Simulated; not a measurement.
# Energy profile

The step: C₂H₁₀Si₂ (C[SiH](C)[SiH3]) → CH₆Si₂ ([CH2][SiH][SiH3]) + CH₄; bonds formed: C2–H4; bonds broken: Si1–C2, C3–H4 (atoms numbered as in the saddle structure below).

Si1  (-0.481, 0.591, -0.280)
C2  (1.543, 0.406, 0.551)
C3  (-0.080, 0.385, -1.974)
H4  (1.106, 0.356, -0.722)
H5  (-0.718, 1.951, 0.281)
Si6  (-1.452, -1.124, 0.991)
H7  (1.105, 0.823, 1.466)
H8  (1.879, -0.613, 0.746)
H9  (2.390, 1.049, 0.294)
H10  (-0.262, -0.564, -2.467)
H11  (-0.020, 1.246, -2.631)
H12  (-1.125, -1.008, 2.438)
H13  (-2.928, -1.063, 0.819)
H14  (-0.957, -2.433, 0.489)
(Å)

Electronic energies by CCSD(T) at an estimated basis limit (MP2 extrapolated from triple and quadruple zeta, plus CCSD(T) − MP2 in triple zeta), on PBE0-D4/def2-TZVP structures; C2H10Si2, singlet; no counterpoise correction. Computed with an electronic-structure code (basis: def2-TZVPP and def2-QZVPP); correlated methods freeze the cores. Extrapolation: Hartree–Fock as exp(−7.88 √X), correlation as X^−2.97.

(1) Give the profile in kcal/mol, counted from the start structure. (Judge from chemistry; the value comes from the calculation.)

The T1 diagnostic stays at or below 0.015. The restricted Hartree–Fock reference is unstable towards an unrestricted one at one or more of these structures.

Answers

(1) Computed:
```
                                                                                                                                 point  kcal/mol
                                                                                                                       start structure      0.00
                                                                                                                                saddle     96.14
                                                                                                                         end structure     47.00
separated: CH6Si2 (linked as [CH2][SiH][SiH3]; Si1, C3, H5, Si6, H10, H11, H12, H13, H14; singlet) + CH4 (C2, H4, H7, H8, H9; singlet)     48.20
```

For scale, one of the runs: CCSD(T)/def2-TZVPP, 286 basis functions, launched by `dft run in.yaml --threads 8 --pin off --events-out ev --progress --plain --max-ram 19148MiB`. The run took 80 s on 8 CPU threads of an Arm Neoverse V2 (shared host), with 8.2 GiB of host memory at its peak.
